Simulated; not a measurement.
Trial structure: SbCl2 (intended: SMILES [Cl][Sb][Cl]), positions of Sb1 and Cl2 exchanged.

```xyz
3

Sb     0.9947     0.3217    -1.4903
Cl     0.6777    -0.0477     0.8258
Cl    -1.6724    -0.2740     0.6645
```
Charge 0, spin multiplicity 2.

**Question.** What does the optimisation end at, by B3LYP (VWN5)/def2-TZVP with def2 ECPs, unrestricted?

**Answer.** After 5 energy evaluations the energy has fallen by 7.06 kcal/mol and it ends as a unit of ClSb + Cl held by a long Cl2···Cl3 bond of 2.75 Å. Against the start: No longer counted as bonds: Cl2–Cl3 (2.37 → 2.75 Å). The end point (Cs): minimum.

Final geometry:
```xyz
3

Sb     1.3253     0.3707    -1.5864
Cl     0.6928    -0.0183     0.6340
Cl    -2.0180    -0.3525     0.9524
```

Another start of this set ends 65.9 kcal/mol lower at this level (the intended structure, SMILES [Cl][Sb][Cl]; C2v). <S²> is 1.52 against 0.75 for a pure state, so the energy is that of a mixture of spin states. Spin–orbit coupling is left out, which matters for heavy atoms. Which piece holds the spin is not read from the run. Bonds are judged by distance (1.2 times the sum of covalent radii, 1.32 for bridging hydrogen, 1.5 where pieces are held stiffly; atoms across a flat four-ring of two O, N, S or halogen bridges, and doubly bridged s-block atoms, are not joined).
